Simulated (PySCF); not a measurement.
B(H)(F)2(OH2) (BF₂H₃O), SMILES B(F)F.O (of its parts, which are bonded in the computed structure), neutral, multiplicity 1.

Geometry optimised at PBE-D3(BJ)/def2-SVP.

These are PBE-D3(BJ)/def2-SVP (PySCF 2.14.0) values and carry that method's errors.

Harmonic, unscaled wavenumbers; measured fundamentals usually lie a few per cent lower.

```tsv
mode	ν (cm⁻¹)	IR (km/mol)	Raman (Å⁴/amu)	depolarisation	moving atoms (share of kinetic energy)
1	185	70.1	1.6	0.75	H 95 %
2	265	0.0	0.0	–	F 50 %, O 23 %, H 20 %
3	272	14.5	0.5	0.49	O 60 %, F 20 %, H 10 %, B 9 %
4	447	185.1	0.3	0.60	B 45 %, F 30 %, H 19 %
5	499	119.1	1.3	0.60	F 53 %, H 28 %, B 18 %
6	680	6.7	3.0	0.75	H 79 %, O 11 %, F 10 %
7	690	74.1	1.3	0.56	H 50 %, F 21 %, O 17 %, B 12 %
8	989	105.7	5.0	0.74	H 77 %, B 15 %
9	1038	8.8	6.8	0.75	H 73 %, F 19 %
10	1068	176.1	2.6	0.08	B 54 %, F 33 %, H 13 %
11	1300	290.7	1.4	0.75	B 65 %, H 22 %, F 13 %
12	1567	64.6	7.7	0.60	H 93 %
13	2568	194.2	93.5	0.15	H 91 %, B 9 %
14	3614	38.3	73.6	0.08	H 96 %
15	3710	131.5	26.3	0.75	H 93 %
```
